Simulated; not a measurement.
The numbers below are computed, except where a source is named.
Species: Bh4+. Configuration: [Hg] 5f14 6p5.75 6d3 6f0.25 (fractional occupations, a model configuration). Code: a radial shooting solver on a logarithmic mesh with Libxc functionals. Model: scalar-relativistic Kohn-Sham, PBEsol, spin-unpolarised, spherical densities, point nucleus.

Normalised radial functions P(r) = r R(r), r in bohr:

r              5p       6p
0.001694   0.0246   0.0104
0.001988   0.0313   0.0133
0.002333   0.0398   0.0169
0.002738   0.0505   0.0214
0.003213   0.0639   0.0271
0.00377    0.0805   0.0341
0.004424   0.1010   0.0428
0.005192   0.1261   0.0535
0.006093   0.1564   0.0663
0.00715    0.1923   0.0815
0.008391   0.2340   0.0992
0.009847   0.2813   0.1192
0.01156    0.3327   0.1410
0.01356    0.3858   0.1634
0.01591    0.4364   0.1848
0.01867    0.4779   0.2022
0.02191    0.5017   0.2121
0.02572    0.4967   0.2097
0.03018    0.4512   0.1900
0.03541    0.3543   0.1485
0.04156    0.2007   0.0829
0.04877   -0.0050  -0.0046
0.05723   -0.2427  -0.1054
0.06716   -0.4733  -0.2024
0.07819   -0.6345  -0.2689
0.09176   -0.6827  -0.2860
0.1077    -0.5568  -0.2280
0.1264    -0.2466  -0.0916
0.1483     0.1939   0.0975
0.174      0.6409   0.2830
0.2042     0.9290   0.3902
0.2396     0.9122   0.3560
0.2812     0.5369   0.1637
0.33      -0.1129  -0.1337
0.3873    -0.8343  -0.4218
0.4545    -1.3890  -0.5680
0.5333    -1.6130  -0.4848
0.6259    -1.4903  -0.1770
0.7345    -1.1403   0.2577
0.8619    -0.7322   0.6780
1.011     -0.3949   0.9630
1.187     -0.1775   1.0552
1.393     -0.0655   0.9676
1.635     -0.0194   0.7632
1.918     -0.0045   0.5212
2.251     -0.0008   0.3065
2.642     -0.0001   0.1532
3.1       0.0000   0.0639
3.638     0.0000   0.0216
4.269     0.0000   0.0058
5.01      0.0000   0.0012
5.879     0.0000   0.0002
6.899     0.0000   0.0000
8.096     0.0000   0.0000
9.501     0.0000   0.0000
11.15      0.0000   0.0000

5p: eigenvalue -434.39 eV, 3 radial nodes at r = 0.0486, 0.139, 0.322 bohr, <r> = 0.570 bohr, 90 % of the charge inside 0.807 bohr. 6p: eigenvalue -86.683 eV, 4 radial nodes at r = 0.0484, 0.137, 0.308, 0.670 bohr, <r> = 1.30 bohr, 90 % of the charge inside 1.86 bohr.

Time and hardware: the run behind this took 0.24 s of wall time on one thread (processor not recorded).
